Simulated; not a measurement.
Species: No3+. Configuration: [Rn] 5f13.

Method: scalar-relativistic Kohn-Sham, PBE, spin-polarised, spherical densities, finite nucleus; open shells are filled with parallel spins first (spin-orbit coupling, left out, can overturn this in heavy ions); Fermi nuclear charge, rms radius 5.9 fm (estimated from 0.836 A^(1/3) + 0.57 fm); computed with a radial shooting solver on a logarithmic mesh with Libxc functionals.

Energy parts (eV):
| part | energy |
|---|---|
| total | -994300.71 |
| kinetic | 1228720.29 |
| electron-nucleus | -2569224.52 |
| Hartree | 361729.26 |
| exchange-correlation | -15525.74 |

Orbitals (lengths in bohr, moments of r in powers of bohr; r(max) is where P^2 peaks):
| orbital | occ. | eigenvalue (eV) | <r> | r(max) |
|---|---|---|---|---|
| 1s up | 1 | -149969.8 | 0.01161 | 0.006633 |
| 1s down | 1 | -149969.8 | 0.01161 | 0.006633 |
| 2s up | 1 | -29244.55 | 0.04870 | 0.04084 |
| 2s down | 1 | -29244.54 | 0.04870 | 0.04084 |
| 2p up | 3 | -23288.10 | 0.04691 | 0.03612 |
| 2p down | 3 | -23288.10 | 0.04691 | 0.03612 |
| 3s up | 1 | -7639.391 | 0.1261 | 0.1166 |
| 3s down | 1 | -7639.231 | 0.1261 | 0.1166 |
| 3p up | 3 | -6023.465 | 0.1329 | 0.1221 |
| 3p down | 3 | -6023.293 | 0.1329 | 0.1221 |
| 3d up | 5 | -4839.804 | 0.1216 | 0.1004 |
| 3d down | 5 | -4839.667 | 0.1216 | 0.1004 |
| 4s up | 1 | -2078.329 | 0.2703 | 0.2584 |
| 4s down | 1 | -2078.228 | 0.2703 | 0.2585 |
| 4p up | 3 | -1552.845 | 0.2959 | 0.2815 |
| 4p down | 3 | -1552.763 | 0.2959 | 0.2815 |
| 4d up | 5 | -1101.690 | 0.3056 | 0.2839 |
| 4d down | 5 | -1101.596 | 0.3056 | 0.2839 |
| 4f up | 7 | -651.3889 | 0.2945 | 0.2421 |
| 4f down | 7 | -651.2376 | 0.2945 | 0.2421 |
| 5s up | 1 | -504.2591 | 0.5456 | 0.5237 |
| 5s down | 1 | -503.7999 | 0.5454 | 0.5236 |
| 5p up | 3 | -334.7516 | 0.6209 | 0.5884 |
| 5p down | 3 | -334.1735 | 0.6207 | 0.5882 |
| 5d up | 5 | -178.7500 | 0.7148 | 0.6542 |
| 5d down | 5 | -178.0982 | 0.7146 | 0.6539 |
| 5f up | 7 | -37.0049 | 1.005 | 0.7802 |
| 5f down | 6 | -36.3912 | 1.008 | 0.7801 |
| 6s up | 1 | -94.3093 | 1.192 | 1.091 |
| 6s down | 1 | -93.7829 | 1.194 | 1.092 |
| 6p up | 3 | -54.8087 | 1.503 | 1.332 |
| 6p down | 3 | -54.4513 | 1.507 | 1.334 |

The highest occupied level is 5f down at -36.391 eV. For comparison, the ionisation energy in NIST's Atomic Spectra Database is 41.5 eV (semi-empirical). In exact Kohn-Sham theory the highest level is minus the ionisation energy, but local and semilocal functionals leave it too shallow, through self-interaction and a potential that decays too fast; potentials with the right tail come closer. The spin density at the nucleus is -3.84 e/bohr^3 (1s 0.01, 2s -0.96, 3s -6.78, 4s 6.35, 5s -20.00, 6s 17.53). The electron density at the nucleus is 1.637e+07 e/bohr^3 (large components only). Spin moment in Bohr magnetons: 1. Summed over all electrons, <r^2> = 47.02 bohr^2, which gives a Langevin (diamagnetic) susceptibility term of -37.2 x 10^-6 cm^3/mol.

Run time: the run behind this needed 0.34 s of wall time on one thread (processor not recorded).
